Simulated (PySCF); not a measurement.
Heteronuclear NMR

Cartesian coordinates in Å; atom numbers follow the order of the lines, from 1:
```xyz
3

O    -1.411    0.293   -0.032
B    -0.222    0.110   -0.041
Br    1.591   -0.175   -0.055
```

- geometry from PBE0-D3(BJ)/def2-TZVP
- shielding tensors at B97-2/pcSseg-2 (GIAO)
- run in PySCF 2.14
- isolated molecule, one computed conformer, relativity neglected

Problem. What are the 11B shifts?

Solution. 
```
atoms            environment  σ (ppm)  δ (ppm)
   B2  boron bonded to Br, O     83.1     16.9
```

Shieldings were converted by a linear fit to measured shifts: 11B (scatter 2.4 ppm rms, 9.8 ppm with the 3 outliers that the fit left out vs BF3·OEt2, solution or neat liquid). A few per cent of atoms miss by over 2 rms, more outside the fitted compound classes.

On a 500 MHz spectrometer 11B resonates near 160.4 MHz, so 1 ppm is 160.4 Hz.

Problem. Where does 17O resonate?

Solution. 
```json
{"atoms": "O1", "environment": "oxygen bonded to B", "σ (ppm)": "71.6", "δ (ppm)": "206.2"}
```

Shieldings were converted by a linear fit to measured shifts: 17O: δ = 274.03 − 0.947σ (rms 12.2 ppm, 99 shifts vs liquid water, solution or neat liquid). A few per cent of atoms miss by over 2 rms, more outside the fitted compound classes.

On a 400 MHz spectrometer 17O resonates near 54.2 MHz, so 1 ppm is 54.2 Hz.

Relativistic effects, spin–orbit coupling among them, are left out; they matter for Br and for the light atoms bonded to it.

The B97-2/pcSseg-2 NMR shielding run behind this (3 atoms in its input) took 2.5 s of wall time on one thread of AMD EPYC 9R45, with a peak memory of 0.56 GiB. The host was shared with other jobs.
